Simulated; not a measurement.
Re, configuration [Xe] 4f14 5d5 6s2.

Method: scalar-relativistic Kohn-Sham, BP86, spin-polarised, spherical densities, point nucleus; open shells are filled with parallel spins first (spin-orbit coupling, left out, can overturn this in heavy ions); computed with a radial shooting solver on a logarithmic mesh with Libxc functionals.

Energy parts (eV):
part                       energy
total                  -454277.71
kinetic                 502121.25
electron-nucleus      -1124598.29
Hartree                 177249.02
exchange-correlation     -9049.69

Orbitals (lengths in bohr, moments of r in powers of bohr; <r^-3> diverges for s and p1/2):
orbital,occ.,eigenvalue (eV),<r^4>,<r^2>,<r^-3>
1s up,1,-71676.27,5.451e-07,0.0004477,-
1s down,1,-71676.27,5.451e-07,0.0004477,-
2s up,1,-12426.69,0.00008159,0.006873,-
2s down,1,-12426.46,0.00008159,0.006873,-
2p up,3,-10843.53,0.00006451,0.005707,20810
2p down,3,-10843.35,0.00006451,0.005707,20810
3s up,1,-2876.802,0.002989,0.04455,-
3s down,1,-2876.733,0.002989,0.04455,-
3p up,3,-2410.050,0.003230,0.04539,4666
3p down,3,-2409.970,0.003230,0.04539,4666
3d up,5,-1881.168,0.002493,0.03764,595.4
3d down,5,-1881.015,0.002493,0.03764,595.4
4s up,1,-600.1263,0.06954,0.2190,-
4s down,1,-599.9140,0.06953,0.2190,-
4p up,3,-447.0471,0.09284,0.2497,1091
4p down,3,-446.8489,0.09276,0.2497,1091
4d up,5,-255.0890,0.1351,0.2897,119.7
4d down,5,-254.8551,0.1346,0.2893,119.7
4f up,7,-42.1919,0.4139,0.4231,20.90
4f down,7,-41.7432,0.3920,0.4154,21.04
5s up,1,-85.8831,2.163,1.212,-
5s down,1,-83.9410,2.099,1.195,-
5p up,3,-47.9028,4.285,1.668,160.8
5p down,3,-45.3648,4.168,1.641,165.7
5d up,5,-6.4841,38.21,4.346,7.998
5d down,0,-3.6373,64.66,5.221,7.526
6s up,1,-6.6930,165.1,10.15,-
6s down,1,-5.0384,242.3,12.07,-

The highest occupied level is 6s down at -5.038 eV. For comparison, the ionisation energy in NIST's Atomic Spectra Database is 7.834 eV (measured). In exact Kohn-Sham theory the highest level is minus the ionisation energy, but local and semilocal functionals leave it too shallow, through self-interaction and a potential that decays too fast; potentials with the right tail come closer.

Timing: the run behind this took 0.24 s on one thread (processor not recorded).
